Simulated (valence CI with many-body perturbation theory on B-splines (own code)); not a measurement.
Lv110+: electric-dipole lines

Calculated by relativistic CI+MBPT: four valence electrons over a frozen Dirac-Fock core [He], a basis of 11 s, 11 p, 9 d, 7 f, 5 g, 2 h, 1 i functions for each j, with the one-electron correlation potential Σ1 (screened to all orders), the two-electron term Σ2, the three-electron term Σ3, Breit, model QED; selected single and double excitations, second order for the rest (own B-spline code, finite nucleus).

The last digits are not significant, and no measured levels were compared; by estimate large intervals hold to a few tenths of a per cent, small ones and those within an open d or f shell to about a per cent. Among the levels kept, up to 300 cm⁻¹ of a level comes from second order outside the variational space, and about a tenth of that is noise between levels of different J, which matters for small intervals. The start configuration was taken from a lighter ion of the sequence.

Lines 51 to 100 of 237 in falling wavelength, among levels below 46069 eV, chosen from the strongest by gf and those to the six lowest levels. Wavelengths and rates use the calculated energies. Electric multipoles are in the length gauge, E1 and E2 with the static RPA response of the core. Weak lines are less certain than strong ones. Lines between different terms over intervals too small for the method are left out, as are lines whose strength nearly cancels. The highest levels of a list are the least certain.

Levels are named by their leading jj configuration (3d3/2^4 stands for four electrons in 3d with j = 3/2), which in mixed levels can hold well under half, so a name can repeat and another be missing. Letters in brackets count levels of one name in rising energy.

| λ vac (nm) | Upper | Lower | A (s⁻¹) | log gf | Branch % |
| --- | --- | --- | --- | --- | --- |
| 2.475 | (2s 2p1/2^2 3p1/2) J=0 | (2s^2 2p1/2 3p1/2) J=1 | 6.19e+10 | -2.25 | 0.1 |
| 2.390 | (2p1/2^2 2p3/2^2) J=2 | (2s 2p1/2 2p3/2^2) J=1 [b] | 1.11e+10 | -2.32 | 0.0 |
| 2.382 | (2p1/2^2 2p3/2^2) J=2 | (2s 2p1/2 2p3/2^2) J=1 [a] | 1.08e+10 | -2.34 | 0.0 |
| 2.357 | (2p1/2^2 2p3/2^2) J=2 | (2s 2p1/2 2p3/2^2) J=2 [b] | 2.49e+10 | -1.98 | 0.0 |
| 2.244 | (2s 2p1/2 2p3/2^2) J=2 [b] | (2s^2 2p3/2^2) J=2 | 1.79e+10 | -2.17 | 0.0 |
| 2.222 | (2s 2p1/2 2p3/2^2) J=1 [a] | (2s^2 2p3/2^2) J=2 | 1.33e+10 | -2.53 | 0.0 |
| 2.215 | (2s 2p1/2 2p3/2^2) J=1 [b] | (2s^2 2p3/2^2) J=2 | 1.39e+10 | -2.51 | 0.0 |
| 2.213 | (2p1/2 2p3/2^3) J=1 | (2s 2p3/2^3) J=2 | 4.56e+10 | -2.00 | 0.0 |
| 2.190 | (2p1/2 2p3/2^3) J=2 | (2s 2p3/2^3) J=2 | 2.90e+10 | -1.98 | 0.0 |
| 2.190 | (2s 2p1/2^2 3s) J=0 | (2s^2 2p1/2 3s) J=1 | 1.39e+10 | -3.00 | 0.0 |
| 1.912 | (2p1/2^2 2p3/2^2) J=0 | (2s 2p1/2 2p3/2^2) J=1 [b] | 1.06e+11 | -2.24 | 0.0 |
| 1.907 | (2p1/2^2 2p3/2^2) J=0 | (2s 2p1/2 2p3/2^2) J=1 [a] | 1.06e+11 | -2.24 | 0.0 |
| 1.878 | (2s 2p1/2^2 2p3/2) J=1 | (2s^2 2p1/2 2p3/2) J=2 | 7.40e+10 | -1.93 | 0.0 |
| 1.861 | (2s 2p1/2^2 2p3/2) J=1 | (2s^2 2p1/2 2p3/2) J=1 | 1.52e+10 | -2.63 | 0.0 |
| 1.687 | (2p1/2^2 2p3/2^2) J=2 | (2s 2p1/2 2p3/2^2) J=3 | 1.43e+11 | -1.52 | 0.0 |
| 1.621 | (2p1/2^2 2p3/2^2) J=2 | (2s 2p1/2 2p3/2^2) J=2 [a] | 3.94e+10 | -2.11 | 0.0 |
| 1.385 | (2s 2p1/2^2 3d5/2) J=3 | (2s 2p1/2^2 3p3/2) J=2 | 2.28e+12 | -0.34 | 0.0 |
| 1.376 | (2s 2p1/2^2 3d5/2) J=2 | (2s 2p1/2^2 3p3/2) J=1 | 2.14e+12 | -0.52 | 0.0 |
| 1.368 | (2s^2 2p1/2 3d5/2) J=2 | (2s^2 2p1/2 3p3/2) J=1 | 2.19e+12 | -0.51 | 0.0 |
| 1.361 | (2s^2 2p1/2 3d5/2) J=3 | (2s^2 2p1/2 3p3/2) J=2 | 2.42e+12 | -0.33 | 0.0 |
| 1.361 | (2s^2 2p1/2 3d5/2) J=2 | (2s^2 2p1/2 3p3/2) J=2 | 2.58e+11 | -1.45 | 0.0 |
| 1.347 | (2s 2p1/2^2 3d5/2) J=2 | (2s 2p1/2^2 3p3/2) J=2 | 2.54e+11 | -1.46 | 0.0 |
| 0.9951 | (2s 2p1/2^2 3d5/2) J=2 | (2s^2 2p1/2 3d3/2) J=1 | 1.93e+10 | -2.85 | 0.0 |
| 0.3422 | (2s^2 2p1/2 3p3/2) J=1 | (2s 2p1/2^2 3p1/2) J=0 | 5.03e+11 | -2.58 | 0.2 |
| 0.3415 | (2s^2 2p1/2 3p3/2) J=2 | (2s 2p1/2^2 3p1/2) J=1 | 1.97e+11 | -2.76 | 0.1 |
| 0.3410 | (2s^2 2p1/2 3p3/2) J=1 | (2s 2p1/2^2 3p1/2) J=1 | 1.10e+11 | -3.24 | 0.0 |
| 0.3254 | (2s^2 2p1/2 3d3/2) J=1 | (2s 2p1/2^2 3s) J=0 | 5.48e+12 | -1.58 | 0.0 |
| 0.3167 | (2s^2 2p1/2 3d3/2) J=1 | (2s 2p1/2^2 3s) J=1 | 6.02e+11 | -2.57 | 0.0 |
| 0.3009 | (2s^2 2p1/2 3d3/2) J=1 | (2s^2 2p1/2 3p1/2) J=0 | 1.02e+14 | -0.38 | 0.6 |
| 0.2984 | (2s 2p1/2^2 3p3/2) J=1 | (2s 2p1/2^2 3s) J=0 | 1.42e+14 | -0.24 | 10.1 |
| 0.2952 | (2s 2p1/2^2 3d3/2) J=1 | (2s 2p1/2^2 3p1/2) J=0 | 1.16e+14 | -0.34 | 6.5 |
| 0.2944 | (2s 2p1/2^2 3d3/2) J=2 | (2s 2p1/2^2 3p1/2) J=1 | 1.74e+14 | 0.05 | 8.5 |
| 0.2943 | (2s 2p1/2^2 3d3/2) J=1 | (2s 2p1/2^2 3p1/2) J=1 | 5.90e+13 | -0.64 | 3.3 |
| 0.2929 | (2s^2 2p1/2 3d3/2) J=2 | (2s^2 2p1/2 3p1/2) J=1 | 1.76e+14 | 0.05 | 9.6 |
| 0.2926 | (2s^2 2p1/2 3p3/2) J=2 | (2s^2 2p1/2 3s) J=1 | 2.38e+14 | 0.18 | 83.3 |
| 0.2923 | (2s 2p1/2^2 3p3/2) J=2 | (2s 2p1/2^2 3s) J=1 | 2.39e+14 | 0.19 | 86.5 |
| 0.2922 | (2s^2 2p1/2 3p3/2) J=1 | (2s^2 2p1/2 3s) J=1 | 8.05e+13 | -0.51 | 29.4 |
| 0.2922 | (2s^2 2p1/2 3p3/2) J=1 | (2s^2 2p1/2 3s) J=0 | 1.60e+14 | -0.21 | 58.3 |
| 0.2912 | (2s^2 2p1/2 3d3/2) J=1 | (2s^2 2p1/2 3p1/2) J=1 | 6.07e+13 | -0.64 | 0.4 |
| 0.2910 | (2s 2p1/2^2 3p3/2) J=1 | (2s 2p1/2^2 3s) J=1 | 8.14e+13 | -0.51 | 5.8 |
| 0.2777 | (2s 2p1/2^2 3p3/2) J=1 | (2s^2 2p1/2 3p1/2) J=0 | 1.11e+13 | -1.41 | 0.8 |
| 0.2705 | (2s 2p1/2^2 3p3/2) J=2 | (2s^2 2p1/2 3p1/2) J=1 | 1.07e+11 | -3.23 | 0.0 |
| 0.2694 | (2s 2p1/2^2 3p3/2) J=1 | (2s^2 2p1/2 3p1/2) J=1 | 7.09e+11 | -2.64 | 0.1 |
| 0.2645 | (2s^2 2p1/2 3d5/2) J=2 | (2s 2p1/2^2 3s) J=1 | 2.13e+11 | -2.95 | 0.0 |
| 0.2573 | (2s 2p1/2^2 3d3/2) J=2 | (2s^2 2p1/2 3s) J=1 | 3.24e+11 | -2.79 | 0.0 |
| 0.2572 | (2s 2p1/2^2 3d3/2) J=1 | (2s^2 2p1/2 3s) J=0 | 5.49e+11 | -2.79 | 0.0 |
| 0.1943 | (2s^2 2p1/2 3s) J=1 | (2s^2 2p3/2^2) J=2 | 9.91e+08 | -5.77 | 0.0 |
| 0.1879 | (2s 2p1/2^2 4s) J=1 | (2s^2 2p1/2 3d5/2) J=2 | 4.29e+11 | -3.17 | 0.0 |
| 0.1874 | (2s^2 2p1/2 4p1/2) J=1 | (2s 2p1/2^2 3p3/2) J=1 | 3.13e+11 | -3.31 | 0.0 |
| 0.1863 | (2s^2 2p1/2 4p1/2) J=0 | (2s 2p1/2^2 3p3/2) J=1 | 4.55e+12 | -2.63 | 0.4 |

How does gf follow from A for the line at 0.2943 nm?

gf = 1.4992 × (2J+1)_upper × A / σ², with σ = 33974879 cm⁻¹ and 2J+1 = 3: gf = 0.230.

Time and hardware: the calculation behind this needed 2.5 min (wall time) on one thread of Arm Neoverse V2. The host was shared, so the time is rough.
